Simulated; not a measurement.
Al(NHMe2)Et3 (C₈H₂₂AlN), relaxed as a singlet with RKS PBE-D4/def2-SVP, starting from the GFN2-xTB geometry. Force threshold 0.03 eV/Å.

Start:

Cartesian coordinates in Å:
```
Al -0.302 -0.123 -0.018
N 1.127 1.355 0.421
C 0.522 2.547 0.997
C 1.967 1.672 -0.725
H 1.709 0.915 1.132
H -0.062 2.263 1.869
H -0.154 2.983 0.262
H 1.270 3.293 1.283
H 2.762 2.380 -0.472
H 2.406 0.754 -1.109
H 1.344 2.103 -1.506
C -1.095 -0.370 1.826
C -1.947 -1.650 1.821
H -1.753 0.454 2.143
H -0.358 -0.468 2.639
H -2.419 -1.836 2.787
H -2.733 -1.576 1.069
H -1.334 -2.515 1.570
C 0.921 -1.622 -0.617
C 2.046 -2.016 0.356
H 1.365 -1.483 -1.614
H 0.279 -2.509 -0.741
H 2.538 -2.942 0.050
H 2.812 -1.241 0.412
H 1.648 -2.165 1.359
C -1.481 0.754 -1.404
C -1.827 -0.232 -2.533
H -1.090 1.669 -1.875
H -2.428 1.068 -0.938
H -2.520 0.203 -3.257
H -0.927 -0.536 -3.065
H -2.286 -1.131 -2.123
```

Q: Estimate the energy that the relaxation releases and the steps that it takes.

A: 0.23 eV, in 17 steps; 78 s on 4 threads of Arm Neoverse V1 on a shared host. The force fell under the threshold at step 5, but the optimiser went on and released 0.014 eV more. No frequencies were taken in this run, so the end may be a saddle point.

Q: Does the start keep its bonding?

A: By distances, no bond broke or formed. The bond that changes most is C20–H24, from 1.09 to 1.12 Å (atoms count from 1).

Q: Predict the relaxed structure.

A: 
| atom | x (Å) | y (Å) | z (Å) |
| --- | --- | --- | --- |
| Al1 | -0.2377 | -0.1083 | -0.0926 |
| N2 | 1.1407 | 1.3880 | 0.4464 |
| C3 | 0.4680 | 2.5880 | 0.9827 |
| C4 | 2.0933 | 1.7063 | -0.6351 |
| H5 | 1.6642 | 0.9404 | 1.2147 |
| H6 | -0.1891 | 2.2960 | 1.8230 |
| H7 | -0.1634 | 3.0314 | 0.1885 |
| H8 | 1.1964 | 3.3532 | 1.3295 |
| H9 | 2.8464 | 2.4596 | -0.3163 |
| H10 | 2.6080 | 0.7816 | -0.9555 |
| H11 | 1.5332 | 2.1073 | -1.5018 |
| C12 | -1.1217 | -0.4370 | 1.6814 |
| C13 | -1.8972 | -1.7675 | 1.7183 |
| H14 | -1.8158 | 0.3975 | 1.9371 |
| H15 | -0.3615 | -0.4398 | 2.5000 |
| H16 | -2.3880 | -1.9715 | 2.6964 |
| H17 | -2.7007 | -1.7960 | 0.9503 |
| H18 | -1.2342 | -2.6345 | 1.5074 |
| C19 | 1.0005 | -1.5834 | -0.6519 |
| C20 | 2.0478 | -1.9853 | 0.4000 |
| H21 | 1.4973 | -1.3578 | -1.6242 |
| H22 | 0.3568 | -2.4661 | -0.8764 |
| H23 | 2.6702 | -2.8608 | 0.1075 |
| H24 | 2.7702 | -1.1632 | 0.6159 |
| H25 | 1.5745 | -2.2436 | 1.3725 |
| C26 | -1.3260 | 0.7647 | -1.5323 |
| C27 | -2.1694 | -0.2510 | -2.3288 |
| H28 | -0.6721 | 1.3256 | -2.2424 |
| H29 | -2.0001 | 1.5363 | -1.0910 |
| H30 | -2.7840 | 0.2143 | -3.1317 |
| H31 | -1.5309 | -1.0184 | -2.8189 |
| H32 | -2.8758 | -0.8061 | -1.6726 |
Bond lengths: 3 × Al–C 2.00 to 2.01 Å; 3 × C–C 1.54 Å; 2 × C–N 1.48 Å; 1 × Al–N 2.10 Å; 21 × C–H 1.11 to 1.12 Å; 1 × H–N 1.03 Å.
